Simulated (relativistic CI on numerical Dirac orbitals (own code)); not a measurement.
# What each ingredient does to the levels of Rn¹⁶⁺

Base calculation: Dirac-Coulomb-Breit CI, orbitals from a KLI potential per configuration, a model potential for QED, unscaled Slater integrals.

CI space (outside the closed core [Kr] 4d10 4f14): 5s²5p⁶5d², 5s²5p⁶5d5f, 5s²5p⁵5d³, 5s²5p⁶5d6s, 5s²5p⁶5f², 5s²5p⁶5d5g, 5s²5p⁶5d6p, 5s5p⁶5d³, 5s²5p⁶6s², 5s²5p⁵5d²5f, 5s²5p⁶5f6s, 5s²5p⁶6s6p, 5s²5p⁶5d6d, 5s²5p⁶5f6p, 5s²5p⁶5g². Double excitations out of closed p, d and f shells are left out; levels of such configurations are missing from the list, as are those of other unlisted configurations, and high levels can miss mixing partners. These lack a partner that the ground configuration has and come out too high: 5s²5p⁵5d²5f.

Variants: (1) QED terms removed. Shifts of the energy above 5s²5p⁶5d² ³F2, in cm⁻¹, for the lowest level and the first level of each name with at least 55 % of one term (blank where a level changes its place among those of its configuration and J or its character, or is not in the variant):

| Level | Base | Δ(1) |
| --- | --- | --- |
| 5s²5p⁶5d² ³F2 | 0 | 0 |
| 5s²5p⁶5d² ³P0 | 31672 | -9 |
| 5s²5p⁶5d² ³F3 | 44126 | -116 |
| 5s²5p⁶5d² ³P1 | 64618 | -112 |
| 5s²5p⁶5d² ¹S0 | 155074 | -221 |
| 5s²5p⁵5d³ ⁵D°0 | 648052 | +598 |
| 5s²5p⁶5d6s ³D1 | 657136 | -1673 |
| 5s²5p⁶5d6s ³D2 | 660528 | -1673 |
| 5s²5p⁶5d6s ³D3 | 706854 | -1793 |
| 5s²5p⁶5d6s ¹D2 | 713942 | -1790 |
| 5s²5p⁵5d³ ³P°1 | 746914 | +404 |
| 5s²5p⁵5d³ ³I°7 | 752667 | +395 |

At this charge energies of transitions that change n are usually good to better than 1 %, and those within a shell (Δn = 0) to a few per cent. Terms inside the open d or f shell come out 10 to 20 % too wide with unscaled integrals.

Ionisation energy from the two ground configurations alone: base 342.622 eV. The NIST ASD value (theoretical) is 342 eV.

LS names give the leading component of a level, which can be under half, so a name can repeat, a term be missing and a line seem to break the LS rules.

Of two timed runs behind this, the shorter took 1.4 s of wall time and the longer 1.7 s, on one thread of Intel Xeon 6975P-C (Granite Rapids). The hosts were shared with other jobs, which can slow a run.
